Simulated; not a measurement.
Reactions of H8OSSi3, SMILES `[SiH3][SiH2]O[SiH2]S`.

Gas-phase electronic energies from the program, PBE0-D4/def2-TZVP geometries. CCSD(T)/CBS adds triple-zeta CCSD(T) − MP2 to the extrapolated MP2 energy (def2 sets, frozen cores). This one scheme is used for every species, atoms too. DFT in def2-TZVPP. B3LYP here is the variant with VWN-RPA as its local correlation; programs differ in this. No spin–orbit coupling; open shells (•) take unrestricted orbitals. Spin–orbit coupling would lower the free atoms: a little for O, S, Si. One conformer a species, not always the lowest.

```
                                                                       reaction  B3LYP-D4 (kcal/mol)  ωB97X-V (kcal/mol)  CCSD(T)/CBS(def2) (kcal/mol)
`[SiH3][SiH2]O[SiH2]S` + `O[BH][AlH2]` → `[AlH2][BH]O[SiH3]` + `[SiH3]O[SiH2]S`                -19.8               -19.5                         -20.5
                `[SiH3][SiH2]O[SiH2]S` + `OBO` → `OBO[SiH2][SiH3]` + `O[SiH2]S`                  4.6                 3.7                           3.9
                               `[SiH3][SiH2]O[SiH2]S` → `O[SiH](S)[SiH2][SiH3]`                 23.3                22.7                          22.9
                                `[SiH3][SiH2]O[SiH2]S` → 8 H• + O• + S• + 3 Si•                989.4              1001.8                         995.9
                   `[SiH3][SiH2]O[SiH2]S` + HCl → `S[SiH2]Cl` + `O[SiH2][SiH3]`                  6.1                 4.8                           5.4
                `[SiH3][SiH2]O[SiH2]S` + `C=N` → `C=N[SiH2]S` + `O[SiH2][SiH3]`                 19.2                18.8                          19.2
                      `[SiH3][SiH2]O[SiH2]S` + H₂ → `[SiH3]S` + `O[SiH2][SiH3]`                 25.1                23.5                          24.6
                 `[SiH3][SiH2]O[SiH2]S` + CH₃OH → `CO[SiH2]S` + `O[SiH2][SiH3]`                  6.4                 5.6                           6.0
                    `[SiH3][SiH2]O[SiH2]S` + H₂S → `S[SiH2]S` + `O[SiH2][SiH3]`                 15.8                14.7                          14.7
  `[SiH3][SiH2]O[SiH2]S` + `O[SiH](O)S` → `O[SiH](O)S[SiH3]` + `[SiH3]O[SiH2]S`                -15.3               -15.7                         -16.6
```

Largest T1 diagnostic: 0.014, for `O[BH][AlH2]`.

Wall-clock times of runs on species here (2 to 13 atoms): PBE0-D4/def2-TZVPP single point (21 runs), 0.05 to 6 s each on 2 to 4 threads; wB97X-V/def2-TZVPP single point (21 runs), 0.15 to 14 s each on 2 to 4 threads; CCSD(T)/def2-TZVPP single point (21 runs), 0.1 s to 16 min each on 2 to 4 threads, plus one NVIDIA H100 GPU for 2 of the runs; PBE0-D4/def2-TZVP vibrational analysis (19 runs), 0.15 s to 2.9 min each on 2 to 4 threads, plus one NVIDIA H100 GPU for one of the runs. They ran on various AMD EPYC, Arm Neoverse and Intel Xeon processors (where recorded). Some hosts and some GPUs were shared with other jobs. The program was a development build.
